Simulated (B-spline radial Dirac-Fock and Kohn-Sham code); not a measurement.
The computed values come from a radial finite-basis atomic code: the Dirac equation of a negative muon with reduced mass in the field of a spherical finite nucleus, with the Uehling potential to all orders; nuclear polarisation, deformation, hyperfine structure, self-energy, higher-order vacuum polarisation, relativistic recoil and electron screening are left out. The nuclear charge is a uniformly charged sphere.

Question: A muonic atom of atomic mass 277.15 u emits these computed lines: 2p3/2 → 1s1/2 7375 keV, 3d5/2 → 2p3/2 3987 keV, 4f7/2 → 3d5/2 1668 keV, 5g9/2 → 4f7/2 768.6 keV. Which element is it, and what rms charge radius was used?

Answer: Meitnerium (Z = 109, nuclide ²⁷⁷Mt); the high transitions hardly feel the nucleus and fix Z. The 2p → 1s line lies 25520 keV below the value for a point nucleus without QED, which for this nuclear model gives a radius near 6.02 fm (6.0196 fm was used).
